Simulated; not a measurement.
Effect of the nuclear size on neutral oganesson, [Rn] 5f14 6d10 7s2 7p6. All-electron calculation, Dirac Kohn-Sham, PBE, spin-unpolarised, spherical densities, finite nucleus; Fermi nuclear charge, rms radius 6.14 fm. Program: a radial shooting solver on a logarithmic mesh with Libxc functionals. The rms radius is varied about that value; shifts are against it.

| rms radius (fm) | total energy shift (eV) | density at nucleus (e/bohr^3) | 1s1/2 shift (meV) | 2s1/2 shift (meV) | 6s1/2 shift (meV) | 6p1/2 shift (meV) | 7s1/2 shift (meV) | 7p1/2 shift (meV) | 7p3/2 shift (meV) |
|---|---|---|---|---|---|---|---|---|---|
| 5.0493 | -1690 | 7.522e+07 | -578000 | -133000 | -775 | -150 | -136 | -18.4 | 5.34 |
| 5.583 | -855 | 6.753e+07 | -293000 | -67500 | -392 | -76.4 | -68.9 | -9.37 | 2.71 |
| 6.1352 | 0 | 6.103e+07 | 0.000 | 0.000 | 0.000 | 0.000 | 0.000 | 0.000 | 0.000 |
| 6.6506 | 793 | 5.596e+07 | 272000 | 62500 | 363 | 71.2 | 63.7 | 8.73 | -2.53 |
| 7.4972 | 2090 | 4.919e+07 | 716000 | 164000 | 953 | 188 | 167 | 23.1 | -6.67 |

Slopes of the eigenvalues against <r^2> in GHz/fm^2, as finite differences over the two radii next to the reference (eigenvalue slopes, not the field-shift constants of lines): 1s1/2 1.05e+07, 2s1/2 2410000, 6s1/2 14000, 6p1/2 2730, 7s1/2 2460, 7p1/2 335, 7p3/2 -97.0.

Cost: 5 timed runs behind this took 0.21 s of wall time each, on one thread (processor not recorded).
